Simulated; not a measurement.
Reactions of `CC(N)BF`.

Isolated molecules relaxed with PBE0-D4/def2-TZVP; ΔE leaves out vibrations. CBS: MP2 limit from def2 TZ/QZ plus the TZ coupled-cluster correction, frozen cores. This one scheme is used for every species. Functionals use def2-TZVPP. B3LYP here is the variant with VWN-RPA as its local correlation; programs differ in this. One conformer a species, not always the lowest.

```json
{"reaction": "`CC(N)BF` + `CBN(C)C` → `CN(C)BF` + `CBC(C)N`", "CCSD(T)/CBS(def2) (kcal/mol)": "?"}
{"reaction": "`CC(N)BF` + `NC(O)(F)F` → `COC(N)(F)F` + `NCBF`", "CCSD(T)/CBS(def2) (kcal/mol)": "11.4"}
{"reaction": "`CC(N)BF` → `CN(C)BF`", "CCSD(T)/CBS(def2) (kcal/mol)": "-27.1"}
{"reaction": "`CC(N)BF` + H–F → `CC(N)F` + `BF`", "CCSD(T)/CBS(def2) (kcal/mol)": "8.5"}
{"reaction": "`CC(N)BF` + `BO` → `BOBF` + `CCN`", "CCSD(T)/CBS(def2) (kcal/mol)": "?"}
{"reaction": "`CC(N)BF` + SiH₄ → `CC([SiH3])BF` + NH₃", "CCSD(T)/CBS(def2) (kcal/mol)": "-19.9"}
{"reaction": "`CC(N)BF` → `BCC(N)F`", "CCSD(T)/CBS(def2) (kcal/mol)": "?"}
{"reaction": "`CC(N)BF` + `OC1N[SiH2]1` → `CN1[SiH2]C1O` + `NCBF`", "CCSD(T)/CBS(def2) (kcal/mol)": "5.2"}
{"reaction": "`CC(N)BF` + `FBS` → `FBBF` + `CC(N)S`", "CCSD(T)/CBS(def2) (kcal/mol)": "39.4"}
{"reaction": "`CC(N)BF` + H–F → `CC(F)BF` + NH₃", "CCSD(T)/CBS(def2) (kcal/mol)": "3.1"}
```

Fill in the missing values. (Best estimate.)

Computed: `CC(N)BF` + `CBN(C)C` → `CN(C)BF` + `CBC(C)N`: +1.3 kcal/mol; `CC(N)BF` + `BO` → `BOBF` + `CCN`: -29.1 kcal/mol; `CC(N)BF` → `BCC(N)F`: +41.9 kcal/mol.

Largest T1 diagnostic: 0.014, for `FBBF`.

Wall-clock times of runs on species here (2 to 15 atoms): PBE0-D4/def2-TZVPP single point (23 runs), 0.15 to 5.5 s each on 2 to 4 threads; CCSD(T)/def2-TZVPP single point (23 runs), 0.25 s to 15 min each on 2 to 4 threads, plus one NVIDIA H100 GPU for one of the runs. They ran on various AMD EPYC, Arm Neoverse and Intel Xeon processors (where recorded). Some hosts and some GPUs were shared, and the program was a development build.
